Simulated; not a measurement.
All-electron atom: No+ in [Rn] 5f14 7s1 (the NIST ground configuration). Method: Dirac Kohn-Sham, HCTH/407, spin-unpolarised, spherical densities, point nucleus; computed with a radial shooting solver on a logarithmic mesh with Libxc functionals.

Unscreened Slater integrals over Kohn-Sham orbitals (cm^-1). Large and small components are both included.

| integral | value |
|---|---|
| F0(7s1/2,7s1/2) | 56913 |
| F0(7s1/2,5f7/2) | 72652 |
| G3(7s1/2,5f7/2) | 3722.8 |
| F0(7s1/2,5f5/2) | 72865 |
| G3(7s1/2,5f5/2) | 3396.3 |
| F0(7s1/2,6p3/2) | 69942 |
| G1(7s1/2,6p3/2) | 9293.1 |
| F0(5f7/2,5f7/2) | 188830 |
| F2(5f7/2,5f7/2) | 92177 |
| F4(5f7/2,5f7/2) | 59854 |
| F6(5f7/2,5f7/2) | 43856 |
| F0(5f7/2,5f5/2) | 192370 |
| F2(5f7/2,5f5/2) | 94100 |
| F4(5f7/2,5f5/2) | 61177 |
| G2(5f7/2,5f5/2) | 93917 |
| G4(5f7/2,5f5/2) | 61082 |
| G6(5f7/2,5f5/2) | 44790 |
| F0(5f7/2,6p3/2) | 139710 |
| F2(5f7/2,6p3/2) | 57565 |
| G2(5f7/2,6p3/2) | 35327 |
| G4(5f7/2,6p3/2) | 26088 |
| F0(5f5/2,5f5/2) | 196090 |
| F2(5f5/2,5f5/2) | 96225 |
| F4(5f5/2,5f5/2) | 62662 |
| F0(5f5/2,6p3/2) | 141060 |
| F2(5f5/2,6p3/2) | 56834 |
| G2(5f5/2,6p3/2) | 33309 |
| G4(5f5/2,6p3/2) | 24844 |
| F0(6p3/2,6p3/2) | 120860 |
| F2(6p3/2,6p3/2) | 65647 |

The calculation behind this took 0.26 s on one thread (processor not recorded).
